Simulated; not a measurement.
One change: `C#CCOC=C` becomes `BNCOC=C`.

PBE0-D4/def2-TZVP geometries, multiplicity 1. Each molecule was computed in one conformer, which needn't be the lowest.

| property | `C#CCOC=C` |
| --- | --- |
| HOMO–LUMO gap (B3LYP/def2-TZVPP) / eV | 6.95 |
| LUMO energy (PBE/def2-TZVPP) / eV | -0.63 |
| size of the dipole moment (B3LYP/def2-TZVPP) / D | 0.83 |
| LUMO energy (PBE0/def2-TZVPP) / eV | 0.45 |
| size of the dipole moment (PBE/def2-TZVPP) / D | 0.76 |
| LUMO energy (ωB97M-V/def2-TZVPP) / eV | 2.52 |

Give the same properties after the change, and the shifts. (Best estimate.)

The program gave:
```
                                        property  `BNCOC=C`  shift
           HOMO–LUMO gap (B3LYP/def2-TZVPP) / eV       6.38  -0.57
               LUMO energy (PBE/def2-TZVPP) / eV      -1.08  -0.45
size of the dipole moment (B3LYP/def2-TZVPP) / D       1.53   0.70
              LUMO energy (PBE0/def2-TZVPP) / eV      -0.09  -0.54
  size of the dipole moment (PBE/def2-TZVPP) / D       1.57   0.81
           LUMO energy (ωB97M-V/def2-TZVPP) / eV       1.73  -0.79
```

With PBE0 the HOMO rises by 0.05 eV and the LUMO falls by 0.54 eV, so the gap narrows by about 0.59 eV. PBE moves the HOMO by 0.02 eV and ωB97M-V by 0.05 eV. Dipoles are sizes alone; their direction can turn.

B3LYP here is the variant with VWN-RPA as its local correlation; programs differ in this.

Positive LUMOs are unbound, so they and the gaps depend on the basis.

Wall times of runs on species here (12 to 14 atoms): PBE0-D4/def2-TZVPP single point (2 runs), 2.5 to 2.9 s each; B97M-V/def2-TZVPP single point, 9 s; wB97M-V/def2-TZVPP single point (2 runs), 8.5 to 11 s each; PBE0-D4/def2-TZVP relaxation (2 runs), 20 to 31 s each; PBE0-D4/def2-TZVP vibrational analysis, 2.8 min. They ran on 4 threads of Intel Xeon Platinum 8488C (where recorded). Some hosts were shared, and the program was a development build.
